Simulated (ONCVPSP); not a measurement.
holmium: ONCV pseudisation with PBE, scalar-relativistic reference atom.

```json
{
  "Element": "Ho (Z = 67)",
  "Generator": "ONCVPSP 4.0.1",
  "Type": "optimised norm-conserving Vanderbilt (ONCV)",
  "Functional": "PBE",
  "Relativity": "scalar-relativistic",
  "Frozen core": "[Kr] 4d10 4f10",
  "Valence charge": "11",
  "Reference configuration": "5s2 5p6 5d1 6s1.75 6p0.25",
  "Partial waves": "5s+6s: rc 2.25 bohr, ncon 4, nbas 8, qcut 4.2 1/bohr, 2 projectors; 5p+6p: rc 2.10 bohr, ncon 4, nbas 6, qcut 6.9 1/bohr, 2 projectors; 5d: rc 3.10 bohr, ncon 4, nbas 9, qcut 4.2 1/bohr, 3 projectors, debl 0.7 Ha; f scattering state at 0.35 Ha: rc 2.35 bohr, ncon 4, nbas 9, qcut 5.3 1/bohr, 3 projectors, debl 1.8 Ha",
  "Local potential": "polynomial inside 1.75 bohr (lpopt 5, dvloc0 0 Ha)",
  "Core correction": "Teter function, fcfact 1.75, rcfact 1.55"
}
```

Q: Is a potential produced?

A: No. ONCVPSP 4.0.1 stopped with "test_data: must have ncon+3 <= nbas <= ncon+5, l= 1": the input breaks a rule of the program on the basis size: nbas must lie between ncon + 3 and ncon + 5.

The ONCVPSP run behind this lasted 0.01 s of wall time on one thread (processor not recorded).
